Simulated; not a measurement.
A set of 12 reactions (hydrolysis), with CCSD(T)/CBS values in kJ/mol:

| reaction | ΔE |
| --- | --- |
| `[CH3][Ge][F]` + H₂O → `[OH][Ge][F]` + CH₄ | -123.7 |
| `C[Se][Hf]([Cl])([Cl])[Cl]` + H₂O → `[OH][Hf]([Cl])([Cl])[Cl]` + `C[SeH]` | -36.1 |
| `N=C=CC(=N)O` + H₂O → `N=C=CO` + `N=CO` | 97.4 |
| `CCCCCCCCCCO` + H₂O → `OCCCO` + `CCCCCCC` | 47.6 |
| `[SiH3]/C=C/I` + H₂O → `O/C=C\I` + SiH₄ | 57.5 |
| `C[S][Sn][Cl]` + H₂O → `[OH][Sn][Cl]` + CH₃SH | 39.1 |
| `[CH3][Sb]([CH3])[SiH3]` + H₂O → `[CH3][Sb]([CH3])[OH]` + SiH₄ | 13.6 |
| `OB(Br)O[SiH3]` + H₂O → `OB(O)Br` + `O[SiH3]` | 10.0 |
| `CCCCCCCCCCO` + H₂O → `CCCCCCCCO` + `CCO` | 55.2 |
| `[CH3][Mo](=[S])(=[S])[Cl]` + H₂O → `[CH3][Mo]([OH])(=[S])=[S]` + HCl | 41.8 |
| `Cl[BH][ZnH]` + H₂O → `OBCl` + `[ZnH2]` | -159.8 |
| `[F][In]([SH])[Br]` + H₂O → `[OH][In]([F])[SH]` + HBr | 105.3 |

Computed with an electronic-structure code on PBE0-D4/def2-TZVP structures; ΔE is electronic, products minus reactants. CCSD(T)/CBS is the MP2 limit (def2-TZVPP, def2-QZVPP) plus CCSD(T) − MP2 in def2-TZVPP, frozen cores. This one scheme is used for every species. Double bonds are as drawn, so ΔE can hold a change between cis and trans. DFT in def2-TZVPP. B3LYP here is the variant with VWN-RPA as its local correlation; programs differ in this. def2 core potentials past Kr. For Br, Ge, Hf, I, In, Mo, Sb, Se, Sn outer-core shells are correlated without core-valence functions, which leaves a few kJ/mol of doubt a bond. Scalar relativity is left out up to krypton. Each species was taken in one conformer, which may not be the lowest.

(1) Give the mean, mean absolute and largest difference (level minus CCSD(T)/CBS, kJ/mol) for: PBE-D4, r2SCAN-D4, B3LYP-D4, B2PLYP, PBE, r2SCAN, PBE0, B3LYP, HF/def2-TZVPP, SCS-MP2/def2-TZVPP, CCSD(T)/def2-TZVPP, MP2/def2-QZVPP, HF/CBS(def2), CCSD/CBS(def2). (An estimate is asked.)

The largest T1 diagnostic in the set is 0.025, for `[CH3][Mo]([OH])(=[S])=[S]` (customary mark 0.02).

CCSD(T)/CBS is a level of theory with its own doubt, and the functionals carry their triple-zeta basis error, so these figures describe this set and don't rank the functionals.

Results:

(1) The calculation gave: 
```
             level   mean  mean absolute  largest
            PBE-D4   -6.0            7.9    -17.7
         r2SCAN-D4   -8.3            8.3    -15.3
          B3LYP-D4   -8.2            8.4    -13.7
            B2PLYP  -10.4           10.4    -19.7
               PBE  -11.0           11.1    -24.9
            r2SCAN   -9.9            9.9    -18.3
              PBE0   -7.4            9.1    -21.1
             B3LYP  -16.0           16.0    -33.0
     HF/def2-TZVPP  -16.5           19.2    -38.2
SCS-MP2/def2-TZVPP   -4.2            6.0     11.1
CCSD(T)/def2-TZVPP   -4.1            4.1     -7.5
    MP2/def2-QZVPP    4.7            6.5     24.1
      HF/CBS(def2)  -16.6           19.2    -38.0
    CCSD/CBS(def2)   -1.7            2.4     -7.6
```

Wall-clock times of runs on species here (2 to 33 atoms): PBE-D4/def2-TZVPP single point (35 runs), 0.25 to 33 s each on 2 to 10 threads, plus one NVIDIA H100 GPU for 3 of the runs; r2SCAN-D4/def2-TZVPP single point (35 runs), 0.45 to 60 s each on 2 to 10 threads, plus one NVIDIA H100 GPU for 3 of the runs; CCSD(T)/def2-QZVPP single point (11 runs), 0.95 s to 9.2 min each on 2 to 4 threads, plus one NVIDIA H100 GPU for 2 of the runs; PBE0-D4/def2-TZVP vibrational analysis (27 runs), 0.8 s to 6.4 min each on 2 to 4 threads, plus one NVIDIA H100 GPU for one of the runs. They ran on various AMD EPYC, Arm Neoverse and Intel Xeon processors (where recorded). Some hosts and some GPUs were shared, and the program was a development build.
